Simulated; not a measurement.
Intended: ytterbium atom (Yb), singlet (core potentials on Yb), HF/def2-SV(P).

The program was given this input:
Input:
```yaml
crystal:
  periodic: [true, true, true]
  atoms:
    - {symbol: Yb, position_ang: [0.00000000, 0.00000000, 0.00000000]}
basis:
  gaussian:
    orbitals: def2-SV_P_.json
hamiltonian:
  xc: hf
```
The basis file holds def2-SV(P) in the JSON format of the Basis Set Exchange.

Output, abridged:

```
Error: YAML parse error: error: line 2 column 3: crystal: missing field `lattice` (a structure is typed as `lattice` and `atoms`, a molecule's as `atoms` in Å alone, or read from a run's directory, `checkpoint`)
 --> <input>:2:3
  |
1 | crystal:
2 |   periodic: [true, true, true]
  |   ^ crystal: missing field `lattice` (a structure is typed as `lattice` and `atoms`, a molecule's as `atoms` in Å alone, or read from a run's directory, `checkpoint`)
3 |   atoms:
4 |     - {symbol: Yb, position_ang: [0.00000000, 0.00000000, 0.0000000…
  |
```

**Question.** Why isn't this the intended calculation, and what should change?

**Answer.** periodic was left true beside a Gaussian basis. The program stops before any SCF cycle: `Error: YAML parse error: error: line 2 column 3: crystal: missing field 'lattice' (a structure is typed as 'lattice' and 'atoms', a molecule's as 'atoms' in Å alone, or read from a run's directory, 'checkpoint')`. Mend: periodic: [false, false, false].
```diff
 crystal:
-  periodic: [true, true, true]
+  periodic: [false, false, false]
   atoms:
```
The mended run converges to -1155.65196 Eh.
